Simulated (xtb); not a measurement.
xtb input (GFN2-xTB):

```bash
xtb mol.xyz --gfn 2 --sp --chrg 0 --uhf 1
```
mol.xyz:
```
4

Cl     1.97290894     0.33833421    -0.18356225
C      0.46844991     0.60372505     0.56218292
Br    -1.05216201    -0.29305198    -0.05305039
H      0.47551913     0.88278748     1.60422410
```

End of the output:

```
         :::::::::::::::::::::::::::::::::::::::::::::::::::::
         ::                     SUMMARY                     ::
         :::::::::::::::::::::::::::::::::::::::::::::::::::::
         :: total energy             -11.202926189761 Eh    ::
         :: gradient norm              0.007515575551 Eh/a0 ::
         :: HOMO-LUMO gap              3.409244147721 eV    ::
         ::.................................................::
         :: SCC energy               -11.236676446557 Eh    ::
         :: -> isotropic ES            0.002723495642 Eh    ::
         :: -> anisotropic ES         -0.000161733967 Eh    ::
         :: -> anisotropic XC         -0.000345907361 Eh    ::
         :: -> dispersion             -0.002272792943 Eh    ::
         :: repulsion energy           0.033750256796 Eh    ::
         :: add. restraining           0.000000000000 Eh    ::
         :: total charge              -0.000000000000 e     ::
         :::::::::::::::::::::::::::::::::::::::::::::::::::::

           -------------------------------------------------
          |                Property Printout                |
           -------------------------------------------------

    * Orbital Energies and Occupations

         #    Occupation            Energy/Eh            Energy/eV
      -------------------------------------------------------------
         1        2.0000           -1.0868626             -29.5750
         2        2.0000           -0.8604265             -23.4134
         3        2.0000           -0.6168423             -16.7851
         4        2.0000           -0.5449357             -14.8285
         5        2.0000           -0.5317785             -14.4704
         6        2.0000           -0.4981497             -13.5553
         7        2.0000           -0.4528307             -12.3222
         8        2.0000           -0.4496920             -12.2367
         9        2.0000           -0.4385952             -11.9348
        10        1.0000           -0.3565778              -9.7030 (HOMO)
Note: The following floating-point exceptions are signalling: IEEE_UNDERFLOW_FLAG IEEE_DENORMAL
normal termination of xtb
        11                         -0.2312903              -6.2937 (LUMO)
        12                         -0.1404838              -3.8228
        13                         -0.0203103              -0.5527
        14                         -0.0168482              -0.4585
        15                         -0.0167471              -0.4557
        16                         -0.0144161              -0.3923
        17                          0.0095405               0.2596
        18                          0.0113653               0.3093
        19                          0.0167837               0.4567
        20                          0.0551512               1.5007
        21                          0.1764927               4.8026
       ...                                ...                  ...
        23                          0.4790841              13.0365
      -------------------------------------------------------------
                  HL-Gap            0.1252874 Eh            3.4092 eV
             Fermi-level           -0.3457603 Eh           -9.4086 eV

     #   Z          covCN         q      C6AA      α(0)
     1  17 Cl       1.056    -0.064   101.175    15.389
     2   6 C        2.736     0.049    26.870     8.487
     3  35 Br       1.083    -0.071   186.960    22.046
     4   1 H        0.926     0.085     1.924     2.169

 Mol. C6AA /au·bohr⁶  :        917.693851
 Mol. C8AA /au·bohr⁸  :      42575.354625
 Mol. α(0) /au        :         48.091284

Wiberg/Mayer (AO) data.
largest (>0.10) Wiberg bond orders for each atom

 ---------------------------------------------------------------------------
     #   Z sym  total        # sym  WBO       # sym  WBO       # sym  WBO
 ---------------------------------------------------------------------------
     1  17 Cl   1.309 --     2 C    1.192     3 Br   0.105
     2   6 C    3.386 --     3 Br   1.229     1 Cl   1.192     4 H    0.964
     3  35 Br   1.351 --     2 C    1.229     1 Cl   0.105
     4   1 H    0.993 --     2 C    0.964
 ---------------------------------------------------------------------------

Topologies differ in total number of bonds
Writing topology from bond orders to xtbtopo.mol

molecular dipole:
                 x           y           z       tot (Debye)
 q only:        0.022       0.197       0.341
   full:        0.631       0.275       0.421       2.051
molecular quadrupole (traceless):
                xx          xy          yy          xz          yz          zz
 q only:       -1.606      -0.079       0.370       0.522       0.753       1.237
  q+dip:       -2.612      -1.111      -0.015      -0.096       0.579       2.627
   full:       -1.812      -0.867      -0.119      -0.071       0.536       1.931

           -------------------------------------------------
          | TOTAL ENERGY              -11.202926189761 Eh   |
          | GRADIENT NORM               0.007515575551 Eh/α |
          | HOMO-LUMO GAP               3.409244147721 eV   |
           -------------------------------------------------

------------------------------------------------------------------------
------------------------------------------------------------------------
 total:
 SCF:
```
